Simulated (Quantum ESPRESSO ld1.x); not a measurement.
Species: the molybdenum ion Mo35+. Configuration: [He] 2s2 2p3 (the NIST ground configuration). All-electron calculation, scalar-relativistic Kohn-Sham, revPBE, spin-unpolarised, spherical densities, point nucleus. Program: ld1.x of Quantum ESPRESSO 7.5.

Radial electron density D(r) = 4 pi r^2 rho(r):

r (bohr)  D(r) (e/bohr)
0.001659          2.047
0.002059          2.986
0.002555          4.320
0.003171          6.187
0.003936          8.750
0.004885          12.18
0.006062          16.64
0.007524          22.19
0.009338          28.73
0.01159           35.85
0.01438           42.76
0.01785           48.23
0.02233           50.89
0.02772           49.46
0.0344            44.20
0.0427            37.01
0.05299           31.22
0.06576           29.86
0.08162           33.08
0.1013            36.97
0.1257            35.99
0.156             27.85
0.1937            16.05
0.2403            6.453
0.3007            1.580
0.3732           0.2346
0.4632          0.01785
0.5748        0.0005948

D(r) has 2 maxima, at r = 0.0231, 0.110 bohr, and minima at 0.0622 bohr, inside which lie 2.23 electrons.

Cost: the calculation behind this took 0.71 s of wall time on one thread (processor not recorded).
